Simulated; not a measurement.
Results of a calculation; reference values are marked as such.
Cf IV, configuration [Rn] 5f9.

Level of theory: Dirac Kohn-Sham, PBEsol, spin-unpolarised, spherical densities, finite nucleus; open shells fill j = l - 1/2 first; Fermi nuclear charge, rms radius 5.84 fm (estimated from 0.836 A^(1/3) + 0.57 fm) (a radial shooting solver on a logarithmic mesh with Libxc functionals).

Energy parts (hartree):
| part | energy |
|---|---|
| total | -33066.2675 |
| kinetic | 41964.7613 |
| electron-nucleus | -86626.4467 |
| Hartree | 12125.9274 |
| exchange-correlation | -530.5095 |

Orbitals (lengths in bohr, moments of r in powers of bohr):
orbital  occ.  eigenvalue (hartree)   <1/r>       <r^4>
1s1/2       2             -4964.610   137.7   1.393e-07
2s1/2       2             -951.0805   35.36  0.00001826
2p1/2       2             -920.5504   35.40  0.00001019
2p3/2       4             -727.1365   24.53  0.00002158
3s1/2       2             -245.6296   12.77   0.0006480
3p1/2       2             -231.3768   12.69   0.0005412
3p3/2       4             -186.0807   9.807   0.0009329
3d3/2       4             -163.4837   9.712   0.0005803
3d5/2       6             -154.6432   9.170   0.0006751
4s1/2       2             -65.57633   5.480     0.01274
4p1/2       2             -58.96627   5.376     0.01273
4p3/2       4             -46.78070   4.386     0.02067
4d3/2       4             -36.28001   4.212     0.02088
4d5/2       6             -34.09240   4.021     0.02376
4f5/2       6             -20.25396   3.778     0.02275
4f7/2       8             -19.65435   3.706     0.02419
5s1/2       2             -15.75376   2.479      0.2119
5p1/2       2             -13.05180   2.369      0.2463
5p3/2       4              -9.94667   1.992      0.4053
5d3/2       4              -5.97659   1.773      0.6362
5d5/2       6              -5.51420   1.697      0.7365
6s1/2       2              -3.08793   1.042       4.964
6p1/2       2              -2.27623  0.9300       7.703
6p3/2       4              -1.76684  0.7737       14.27
5f5/2       6              -1.22533   1.192       4.514
5f7/2       3              -1.16170   1.158       5.139

The highest occupied level is 5f7/2 at -31.611 eV. The density falls to 0.001 e/bohr^3 at r = 3.38 bohr. Summed over all electrons, <r^2> = 49.16 bohr^2, which gives a Langevin (diamagnetic) susceptibility term of -38.9 x 10^-6 cm^3/mol. The electron density at the nucleus is 1.026e+07 e/bohr^3.

Time and hardware: the calculation behind this needed 0.26 s of wall time on one thread (processor not recorded).
